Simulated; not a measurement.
`N[Si@H]1O[C@H]1Cl` + H₂S → `S[Si@H]1O[C@@H]1Cl` + NH₃ at 500 K and 1 bar (ligand exchange at the Si–N bond).

Computed with an electronic-structure code on PBE0-D4/def2-TZVP structures; ΔE is electronic, products minus reactants. CBS: MP2 limit from def2 TZ/QZ plus the TZ coupled-cluster correction, frozen cores. This one scheme is used for every species. Each species was taken in one conformer, which may not be the lowest.

| species | CCSD(T)/CBS energy (Eh) | H − E (kJ/mol) | S (J/(mol·K)) |
| --- | --- | --- | --- |
| `N[Si@H]1O[C@H]1Cl` | -919.21220 | 191.7 | 395.1 |
| H₂S | -398.97279 | 57.0 | 224.0 |
| `S[Si@H]1O[C@@H]1Cl` | -1261.67177 | 147.8 | 403.3 |
| NH₃ | -56.50880 | 108.2 | 211.8 |

H − E and S are ideal-gas, rigid-rotor, harmonic terms from PBE0-D4/def2-TZVP, for one conformer and one mirror image of each species. 1 Eh = 2625.50 kJ/mol, R = 8.31446 J/(mol·K).

Q: By hand: ΔE, ΔH, ΔS and ΔG.

A: ΔE = (-1261.67177) + (-56.50880) − (-919.21220) − (-398.97279) = 0.00442 Eh = 11.6 kJ/mol. Δ(H − E) = 147.8 + 108.2 − 191.7 − 57.0 = 7.3, so ΔH = 18.9 kJ/mol. ΔS = 403.3 + 211.8 − 395.1 − 224.0 = -4.0 J/(mol·K). ΔG = 18.9 − 500 × (-4.0)/1000 = 20.9 kJ/mol.

Q: By hand: the equilibrium constant, and the temperature at which ΔG would vanish if ΔH and ΔS stayed fixed.

A: log₁₀ K = −ΔG/(RT ln 10) = -2.2. ΔH and −TΔS have one sign here, so there is no such temperature. One of them is within its doubt of zero, so this could turn.

The number of gas molecules stays the same, so ΔS is small and ΔH decides. A doubt of 5 kJ/mol in ΔE shifts log₁₀ K by 0.5 here. Other conformers and mirror images would add mixing entropy, several J/(mol·K) or more a flexible species. These are equilibria of isolated gas molecules and say nothing of rates. Largest T1 diagnostic: 0.014 (customary marks: 0.02 for closed shells, 0.045 for open ones).

Wall times of runs on species here (3 to 9 atoms): PBE0-D4/def2-TZVP relaxation (4 runs), 0.6 to 50 s each; PBE0-D4/def2-TZVP vibrational analysis (4 runs), 2.9 s to 2.1 min each. They ran on 2 to 4 threads of various AMD EPYC and Arm Neoverse processors (where recorded). Some hosts were shared, so the times are rough. The program was a development build.
